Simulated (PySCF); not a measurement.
States of one metal complex from SC-NEVPT2 in the d shell, PySCF, above the ground state:

```tsv
2S+1	degeneracy	energy / cm⁻¹	f (electric dipole)
2	3	0	–
2	2	4106	2.6e-05
```

Question: Which of these complexes, all computed at model or optimised geometries, gave the data?
A. TiCl3 (d1, trigonal planar)
B. [Cu(NCH)4]2+ (d9, tetrahedral)
C. [Ti(CN)5]2- (d1, square pyramidal)
D. [TiCl5]2- (d1, trigonal bipyramidal)

Answer: B. [Cu(NCH)4]2+ (d9, tetrahedral) has 2T2, then 2E at 4106 cm⁻¹ (NEVPT2). The others: [Ti(CN)5]2- (d1, square pyramidal) has 2B2, then 2E at 1069, 2A1 at 11616 cm⁻¹ (NEVPT2); TiCl3 (d1, trigonal planar) has 2A1', then 2E'' at 4132, 2E' at 15123 cm⁻¹ (NEVPT2); [TiCl5]2- (d1, trigonal bipyramidal) has 2A'', then 2A'' at 494, 2A' at 4029 cm⁻¹ (NEVPT2).

The d shell alone is too small an active space for [Ti(CN)5]2- (an active orbital has only 0.65 squared overlap with the free ion's shell): its levels, fitted parameters, g values and moments show what this model gives and aren't sound predictions.

On [Cu(NCH)4]2+: The ground state is orbitally degenerate in this regular structure, which would distort (Jahn–Teller). NEVPT2 lifts 2E from 2978 to 4106 cm⁻¹; on the d shell alone such lifts tend to overshoot.

Cost: 4 timed runs behind this (inputs of 4 to 13 atoms) needed 3.5 to 17 s of wall time each, on one thread of various AMD EPYC and Arm Neoverse processors. The hosts were shared with other jobs.
